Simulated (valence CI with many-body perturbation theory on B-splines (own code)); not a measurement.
# Fm⁹⁵⁺: E2, E3, M2 decay

Level of theory: relativistic CI+MBPT: three valence electrons over a frozen Dirac-Fock core [He], a basis of 11 s, 11 p, 10 d, 8 f, 5 g, 2 h functions for each j, with the one-electron correlation potential Σ1, the two-electron term Σ2, the three-electron term Σ3, Breit, model QED; selected CI, second order for the rest, scaled by the run's own slope (own B-spline code, finite nucleus).

The last digits are not significant, and no measured levels were compared; by estimate large intervals hold to a few tenths of a per cent, small ones and those within an open d or f shell to about a per cent.

Lines 51 to 100 of 107 in falling wavelength, among levels below 35191 eV, chosen from the decays that carry over 1 % of a level's rate. Wavelengths and rates use the calculated energies. Electric multipoles are in the length gauge, E1 and E2 with the static RPA response of the core. S is in atomic units (e²a₀⁴ for E2 and M2, e²a₀⁶ for E3), for M1 in squared Bohr magnetons. Weak lines are less certain than strong ones. Lines between different terms over intervals too small for the method are left out, as are lines whose strength nearly cancels. The highest levels of a list are the least certain.

Levels are named by their leading jj configuration (3d3/2^4 stands for four electrons in 3d with j = 3/2), which in mixed levels can hold well under half, so a name can repeat and another be missing. Letters in brackets count levels of one name in rising energy.

```tsv
λ vac (nm)	Upper	Lower	Type	A (s⁻¹)	S (a.u.)
0.04990	(2s 2p1/2 3d3/2) J=5/2	(2s^2 2p1/2) J=1/2	E2	6.50e+13	1.08e-05
0.04987	(2s 2p1/2 4f5/2) J=7/2	(2s 2p1/2 2p3/2) J=5/2	E2	1.87e+13	4.11e-06
0.04987	(2p1/2^2 3d3/2) J=3/2	(2s 2p1/2^2) J=1/2	E2	8.74e+13	9.63e-06
0.04986	(2s 2p1/2 4f5/2) J=5/2 [a]	(2s 2p1/2 2p3/2) J=3/2 [a]	E2	1.43e+13	2.37e-06
0.04984	(2s 2p3/2 3d5/2) J=9/2	(2s 2p1/2 2p3/2) J=5/2	M2	6.47e+11	1.77e-07
0.04984	(2s 2p3/2 3d5/2) J=9/2	(2s 2p1/2 2p3/2) J=5/2	E3	9.01e+10	2.19e-08
0.04980	(2s^2 4f5/2) J=5/2	(2s^2 2p3/2) J=3/2	E2	1.98e+13	3.25e-06
0.04975	(2s 2p3/2 3d5/2) J=9/2	(2s 2p1/2 2p3/2) J=3/2 [a]	E3	1.91e+11	4.58e-08
0.04974	(2p1/2 2p3/2 3d3/2) J=5/2 [a]	(2s 2p1/2 2p3/2) J=5/2	E2	2.62e+13	4.27e-06
0.04970	(2p1/2 2p3/2 3d3/2) J=7/2	(2s 2p1/2 2p3/2) J=5/2	E2	1.36e+13	2.94e-06
0.04969	(2s 2p1/2 4f7/2) J=9/2	(2s 2p1/2 2p3/2) J=5/2	E2	4.96e+13	1.34e-05
0.04968	(2s 2p1/2 4f7/2) J=7/2 [a]	(2s 2p1/2 2p3/2) J=3/2 [a]	E2	3.41e+13	7.38e-06
0.04968	(2s 2p1/2 4f7/2) J=7/2 [b]	(2s 2p1/2 2p3/2) J=5/2	E2	2.16e+13	4.67e-06
0.04966	(2p1/2 2p3/2 3d3/2) J=5/2 [a]	(2s 2p1/2 2p3/2) J=3/2 [a]	E2	2.74e+13	4.44e-06
0.04965	(2p1/2 2p3/2 3d3/2) J=3/2 [a]	(2s 2p1/2 2p3/2) J=3/2 [a]	E2	5.88e+13	6.34e-06
0.04963	(2p1/2 2p3/2 3d3/2) J=1/2 [a]	(2s 2p1/2 2p3/2) J=3/2 [a]	E2	7.87e+13	4.23e-06
0.04963	(2p1/2 2p3/2 3d3/2) J=1/2 [b]	(2s 2p1/2 2p3/2) J=5/2	E2	8.44e+13	4.54e-06
0.04962	(2s^2 4f7/2) J=7/2	(2s^2 2p3/2) J=3/2	E2	5.22e+13	1.12e-05
0.04962	(2p1/2 2p3/2 3d3/2) J=7/2	(2s 2p1/2 2p3/2) J=3/2 [a]	E2	1.26e+13	2.71e-06
0.04908	(2p1/2^2 3p3/2) J=3/2	(2s^2 2p1/2) J=1/2	E2	3.31e+13	3.36e-06
0.04902	(2s 2p1/2 3d5/2) J=5/2 [b]	(2s^2 2p1/2) J=1/2	E2	9.13e+13	1.38e-05
0.04902	(2p1/2 2p3/2 3d5/2) J=1/2	(2s 2p1/2 2p3/2) J=3/2 [b]	E2	7.61e+13	3.84e-06
0.04901	(2p1/2^2 3d5/2) J=5/2	(2s 2p1/2^2) J=1/2	E2	8.78e+13	1.33e-05
0.04899	(2s 2p1/2 3d5/2) J=3/2	(2s^2 2p1/2) J=1/2	E2	7.98e+13	8.04e-06
0.04899	(2s 2p3/2 3d5/2) J=3/2 [a]	(2s^2 2p3/2) J=3/2	E2	1.04e+14	1.05e-05
0.04893	(2p1/2 2p3/2 3d5/2) J=7/2 [a]	(2s 2p1/2 2p3/2) J=5/2	E2	5.18e+12	1.04e-06
0.04893	(2s 2p3/2 3d5/2) J=1/2	(2s^2 2p3/2) J=3/2	E2	9.28e+13	4.64e-06
0.04890	(2p1/2 2p3/2 3d5/2) J=9/2	(2s 2p1/2 2p3/2) J=5/2	E2	8.55e+13	2.14e-05
0.04885	(2p1/2 2p3/2 3d5/2) J=7/2 [a]	(2s 2p1/2 2p3/2) J=3/2 [a]	E2	7.77e+13	1.54e-05
0.04879	(2s 2p3/2 3d5/2) J=7/2 [b]	(2s^2 2p3/2) J=3/2	E2	6.00e+13	1.19e-05
0.04489	(2p1/2^2 5f5/2) J=5/2	(2p1/2^2 2p3/2) J=3/2	E2	6.92e+12	6.75e-07
0.04488	(2s 2p1/2 5f7/2) J=7/2 [a]	(2s 2p1/2 2p3/2) J=3/2 [b]	E2	8.64e+12	1.12e-06
0.04482	(2s^2 5p3/2) J=3/2	(2s^2 2p3/2) J=3/2	E2	1.82e+12	1.18e-07
0.04482	(2p1/2^2 5f7/2) J=7/2	(2p1/2^2 2p3/2) J=3/2	E2	2.92e+13	3.78e-06
0.04482	(2s 2p1/2 5f7/2) J=5/2	(2s 2p1/2 2p3/2) J=1/2	E2	1.99e+13	1.92e-06
0.04481	(2s 2p1/2 5f7/2) J=7/2 [b]	(2s 2p1/2 2p3/2) J=3/2 [b]	E2	1.68e+13	2.17e-06
0.04481	(2s 2p1/2 5f7/2) J=5/2	(2s 2p1/2 2p3/2) J=3/2 [b]	E2	6.47e+12	6.27e-07
0.04462	(2s 2p1/2 5f7/2) J=9/2	(2s 2p1/2 2p3/2) J=5/2	E2	2.89e+13	4.56e-06
0.04462	(2s 2p1/2 5f7/2) J=7/2 [a]	(2s 2p1/2 2p3/2) J=3/2 [a]	E2	2.02e+13	2.55e-06
0.04462	(2s 2p1/2 5f7/2) J=7/2 [b]	(2s 2p1/2 2p3/2) J=5/2	E2	6.51e+12	8.22e-07
0.04456	(2s^2 5f7/2) J=7/2	(2s^2 2p3/2) J=3/2	E2	2.91e+13	3.65e-06
0.04030	(2s 2p1/2 4p3/2) J=5/2	(2s 2p1/2^2) J=1/2	E2	4.61e+12	2.62e-07
0.04014	(2s^2 4p3/2) J=3/2	(2s^2 2p1/2) J=1/2	E2	5.72e+12	2.13e-07
0.04007	(2s 2p1/2 4f5/2) J=5/2 [a]	(2s 2p1/2^2) J=1/2	E2	1.87e+13	1.04e-06
0.04002	(2s 2p1/2 4f5/2) J=5/2 [b]	(2s 2p1/2^2) J=1/2	E2	2.12e+13	1.17e-06
0.04001	(2s 2p1/2 4f5/2) J=3/2	(2s 2p1/2^2) J=1/2	E2	4.02e+13	1.47e-06
0.03985	(2s^2 4f5/2) J=5/2	(2s^2 2p1/2) J=1/2	E2	3.17e+13	1.71e-06
0.03966	(2s 2p1/2 4d3/2) J=5/2	(2s^2 2p1/2) J=1/2	E2	1.44e+13	7.60e-07
0.03965	(2p1/2^2 4d3/2) J=3/2	(2s 2p1/2^2) J=1/2	E2	1.93e+13	6.74e-07
0.03942	(2s 2p1/2 4d5/2) J=3/2	(2s^2 2p1/2) J=1/2	E2	2.74e+13	9.30e-07
```

Cost: the calculation behind this took 73 s (wall time) on one thread of Arm Neoverse V2. The host was shared, so the time is rough.
